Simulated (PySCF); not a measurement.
Species: C4H9NSi.
InChI=1S/C4H9NSi/c1-5-6-4-2-3-4/h4H,1-3,6H2

Theory: PySCF, TDDFT CAM-B3LYP/def2-SVPD, vertical, gas phase, core orbitals frozen in the response. Isolated species at its PBE0-D3(BJ)/def2-SVP geometry (one conformer only). Torsions of this conformer, `[CH2:1]=[N:2][SiH2:3][CH:4]1[CH2:5][CH2:6]1`: C1–N2–Si3–C4 -119°, N2–Si3–C4–C5 85°.

Orbital energies (eV): HOMO-3 -10.58, HOMO-2 -9.92, HOMO-1 -9.61, HOMO -8.44, LUMO 0.34, LUMO+1 1.44, LUMO+2 1.58.

Computed singlets:

```tsv
state	E (eV)	f
S1	4.10	0.0003
S2	6.74	0.0070
S3	7.34	0.180
S4	7.38	0.027
S5	7.51	0.0076
S6	7.62	0.087
```

Q: Assign a leading configuration to S1, S2, S3 and S5 and set E beside the orbital difference Δε.

A: 

```
state  leading configuration  weight  Δε (eV)  E (eV)  E − Δε (eV)       f  other configurations
   S1              HOMO→LUMO    0.98     8.79    4.10        -4.69  0.0003                     –
   S2            HOMO→LUMO+1    0.90     9.89    6.74        -3.14  0.0070                     –
   S3            HOMO-1→LUMO    0.92     9.96    7.34        -2.62   0.180                     –
   S5            HOMO-2→LUMO    0.71    10.26    7.51        -2.75  0.0076           H-4→L (14%)
```

E − Δε runs from -4.69 to -2.62 eV. Among themselves, these states come in the order of their orbital differences.

H and L stand for HOMO and LUMO. The other states: S4 7.38 eV, f 0.027, H→L+2 (37%), H→L+6 (33%), H→L+3 (14%); S6 7.62 eV, f 0.087, H→L+5 (36%), H→L+3 (28%), H→L+2 (12%).

Summed over the main configurations (up to three a state, each over 8%) of all 6 singlets, the electron leaves HOMO with weight 3.47, HOMO-1 with weight 0.92, HOMO-2 with weight 0.71 and HOMO-4 with weight 0.14.

Time and hardware: the TDDFT CAM-B3LYP/def2-SVPD run behind this (15 atoms in its input) took 92 s on one thread (processor not recorded).
